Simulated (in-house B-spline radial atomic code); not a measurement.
Inner levels of lawrencium as electrons are removed. A shift is the extra binding of the orbital against the neutral atom ([Rn] 5f14 7s2 7p1). The density at the nucleus is averaged over the nuclear charge. Computed with a radial B-spline atomic code at the basis-set limit: Dirac-Hartree-Fock, average of the configuration, finite nuclei.

```
   ion  configuration  shift of 1s1/2 (eV)  radius of 1s1/2 (bohr)  Σ<r²> (bohr²)  change of density at nucleus (bohr⁻³)
 Lr91+       [Ne] 3s2                10028                 0.01142       0.051223                                -157908
 Lr92+       [Ne] 3s1              10351.7                0.011419       0.035731                                -432026
 Lr93+   [He] 2s2 2p6              10677.5                0.011418       0.020422                                -710025
 Lr94+   [He] 2s2 2p5              11431.9                0.011412       0.017793                                -739633
 Lr95+   [He] 2s2 2p4              12192.3                0.011405       0.015217                                -769984
 Lr96+   [He] 2s2 2p3              12958.9                0.011399       0.012691                                -801095
 Lr97+   [He] 2s2 2p2              13731.6                0.011392       0.010216                                -832983
 Lr98+   [He] 2s2 2p1                    ?                       ?              ?                                      ?
 Lr99+       [He] 2s2              15295.5                0.011378      0.0054125                                -899158
Lr100+       [He] 2s1                    ?                       ?              ?                                      ?
Lr101+            1s2                    ?                       ?              ?                                      ?
Lr102+            1s1              19134.9                0.011312     0.00018287                           -8.14429e+06
```

Q: Fill in the row of Lr98+.

A: shift of 1s1/2 (eV): 14510.5; radius of 1s1/2 (bohr): 0.011385; Σ<r²> (bohr²): 0.0077904; change of density at nucleus (bohr⁻³): -865665.

Q: Fill in the row of Lr100+.

A: shift of 1s1/2 (eV): 16050.5; radius of 1s1/2 (bohr): 0.011378; Σ<r²> (bohr²): 0.0028733; change of density at nucleus (bohr⁻³): -1.941e+06.

Q: Fill in the row of Lr101+.

A: shift of 1s1/2 (eV): 16810.3; radius of 1s1/2 (bohr): 0.011372; Σ<r²> (bohr²): 0.00036966; change of density at nucleus (bohr⁻³): -2.99887e+06.

Run times: 13 timed runs behind this took 0.1 to 3.3 s of wall time each (median 0.3 s), on one thread (processor not recorded).
